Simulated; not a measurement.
Values are calculated unless marked as measured or tabulated.
Dipole-allowed excitations along the series with 102 electrons in [Rn] 5f14 7s2. Code: a radial shooting solver on a logarithmic mesh with Libxc functionals. Model: scalar-relativistic Kohn-Sham, LB94 model potential, spin-unpolarised, spherical densities, finite nucleus; Fermi nuclear charge, rms radius of each element as measured or else 0.836 A^(1/3) + 0.57 fm. Time-dependent linear response with the Hartree and adiabatic LDA kernel, continuum included through the Sternheimer equations, no spin-orbit coupling, so fine structure and intercombination lines are absent. Lines are the poles of the dipole polarisability below minus the highest occupied eigenvalue, found on a grid refined at the orbital gaps; the lowest seven at most are given, and weak or close lines can be missed. The first line takes the name of the lowest orbital gap if no other gap lies below it; otherwise a line is named after a gap within 0.6 % of it, if that gap stands alone.

\begin{tabular}{lrrrrr}
species & -e(HOMO) (eV) & lowest orbital gap (eV) & first line (eV) & f & static alpha (bohr^3) \\ \hline
No & 7.777 & 7s-7p 4.270 & 4.645 (7s-7p) & 1.69 & 72.83 \\
Lr+ & 16.093 & 7s-7p 6.371 & 7.023 (7s-7p) & 2.07 & 37.84 \\
Rf2+ & 25.735 & 7s-7p 8.425 & 9.269 (7s-7p) & 2.23 & 23.86 \\
\end{tabular}

Timing: 3 timed runs behind this took 9.7 to 17 s of wall time each, on one thread (processor not recorded).
